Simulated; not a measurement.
Values are calculated unless marked as measured or tabulated.
Species: the tellurium ion Te3+. Configuration: [Kr] 4d10 5s2 5p1.

Level of theory: scalar-relativistic Kohn-Sham, BP86, spin-polarised, spherical densities, finite nucleus; open shells are filled with parallel spins first (spin-orbit coupling, left out, can overturn this in heavy ions); Fermi nuclear charge, rms radius 4.7423 fm (a radial shooting solver on a logarithmic mesh with Libxc functionals).

Energy parts (eV):
part                       energy
total                 -184859.197
kinetic                193677.790
electron-nucleus      -445629.325
Hartree                 71876.273
exchange-correlation    -4783.935

Orbitals (lengths in bohr, moments of r in powers of bohr):
orbital  occ.  eigenvalue (eV)     <r^2>
1s up       1        -31664.20  0.001048
1s down     1        -31664.16  0.001048
2s up       1        -4882.199   0.01694
2s down     1        -4882.184   0.01694
2p up       3        -4386.222   0.01339
2p down     3        -4386.192   0.01339
3s up       1        -996.6019    0.1186
3s down     1        -996.5691    0.1186
3p up       3        -835.3478    0.1189
3p down     3        -835.3106    0.1189
3d up       5        -591.4247    0.1043
3d down     5        -591.3898    0.1043
4s up       1        -195.3837    0.6599
4s down     1        -195.3043    0.6597
4p up       3        -145.3766    0.7672
4p down     3        -145.2899    0.7663
4d up       5         -72.4921     1.094
4d down     5         -72.3316     1.087
4f up       0         -12.0777     11.18
5s up       1         -43.3627     4.129
5s down     1         -42.3809     4.105
5p up       1         -32.2783     5.515
5p down     0         -31.2158     5.547
6s up       0         -16.5784     18.52

The highest occupied level is 5p up at -32.278 eV. Spin moment in Bohr magnetons: 1. For comparison, the ionisation energy in NIST's Atomic Spectra Database is 37.416 eV (measured). In exact Kohn-Sham theory the highest level is minus the ionisation energy, but local and semilocal functionals leave it too shallow, through self-interaction and a potential that decays too fast; potentials with the right tail come closer. The density falls to 0.001 e/bohr^3 at r = 3.59 bohr. The spin density at the nucleus is -1.433 e/bohr^3 (1s -0.161, 2s 0.049, 3s 0.029, 4s 0.069, 5s -1.419).

Timing: the run behind this took 0.31 s on one thread (processor not recorded).
